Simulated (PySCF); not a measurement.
The dipole of Rh(PH2)(CO)4 (`[O+]#[C-]->[Rh]([PH2])(<-[C-]#[O+])(<-[C-]#[O+])<-[C-]#[O+]`) from its density and from atomic charges.

Coordinates (PBE0-D3(BJ)/def2-SVP, Å) and charges (e) from the PBE0/pcSseg-1 (def2-TZVP on Rh) density (PySCF):

```json
{"atom": "Rh1", "x": "0.084", "y": "-0.139", "z": "-0.369", "Mulliken": "-0.8069", "ESP-fitted": "-1.3428"}
{"atom": "P2", "x": "0.128", "y": "-0.118", "z": "2.106", "Mulliken": "+0.0927", "ESP-fitted": "-0.2298"}
{"atom": "H3", "x": "0.558", "y": "1.232", "z": "2.294", "Mulliken": "+0.0569", "ESP-fitted": "+0.1137"}
{"atom": "H4", "x": "-1.241", "y": "0.228", "z": "2.335", "Mulliken": "+0.0562", "ESP-fitted": "+0.1163"}
{"atom": "C5", "x": "0.040", "y": "-0.113", "z": "-2.297", "Mulliken": "+0.3982", "ESP-fitted": "+0.5015"}
{"atom": "O6", "x": "0.005", "y": "-0.078", "z": "-3.432", "Mulliken": "-0.1894", "ESP-fitted": "-0.1989"}
{"atom": "C7", "x": "2.029", "y": "-0.213", "z": "-0.218", "Mulliken": "+0.3199", "ESP-fitted": "+0.6022"}
{"atom": "O8", "x": "3.162", "y": "-0.252", "z": "-0.114", "Mulliken": "-0.1884", "ESP-fitted": "-0.2433"}
{"atom": "C9", "x": "-0.883", "y": "1.517", "z": "-0.135", "Mulliken": "+0.3202", "ESP-fitted": "+0.6020"}
{"atom": "O10", "x": "-1.462", "y": "2.486", "z": "0.026", "Mulliken": "-0.1943", "ESP-fitted": "-0.2785"}
{"atom": "C11", "x": "-0.869", "y": "-1.829", "z": "-0.151", "Mulliken": "+0.3224", "ESP-fitted": "+0.5996"}
{"atom": "O12", "x": "-1.437", "y": "-2.803", "z": "0.004", "Mulliken": "-0.1876", "ESP-fitted": "-0.2420"}
```

Question: Compute μ = Σ q r for each scheme (1 e·Å = 4.803 D) and compare with the dipole of the full density.

Answer: The full density gives (-0.28, 0.43, -1.06) D, 1.18 D in size; dipole vectors point from the negative to the positive end.

| scheme | μx | μy | μz | size (D) | share of the full size (%) | angle to the full dipole (°) |
| --- | --- | --- | --- | --- | --- | --- |
| Mulliken | -0.17 | 0.35 | 1.65 | 1.70 | 144 | 141 |
| ESP-fitted | -0.24 | 0.36 | -1.00 | 1.09 | 93 | 3 |

Question: Which set comes closest?

Answer: Length of the difference vector: ESP-fitted 0.10 D, Mulliken 2.72 D. Closest: ESP-fitted. The schemes that divide the density aren't constrained to reproduce the dipole.

Question: With the origin at the mean of the coordinates, (0.010, -0.007, 0.004) Å, which are the largest single terms, by size, of the ESP-fitted dipole along the direction of the full one?

Answer: C5 +4.87, O6 -2.93, C9 +2.59, P2 +2.16, Rh1 -1.74 D; all 12 atoms together +1.09 D. The single terms depend on the origin, their sum doesn't.

Question: Give the size of the full dipole in other units.

Answer: 1.18 D = 0.463 au = 0.245 e·Å = 3.92 × 10⁻³⁰ C·m.

Geometry: PBE0-D3(BJ)/def2-SVP; no solvent, vibrations or thermal averaging. Atoms past krypton carry effective core potentials; spin–orbit coupling is left out.

These values come from a run that also computed NMR shieldings. On one thread of an Intel Xeon at 2.50 GHz, shared host with 64 logical CPUs at a one-minute load of 58, this took 3.4 min wall, 2.5 min CPU (with the writing of density and orbital grids) and 1.1 GiB of memory at its peak.
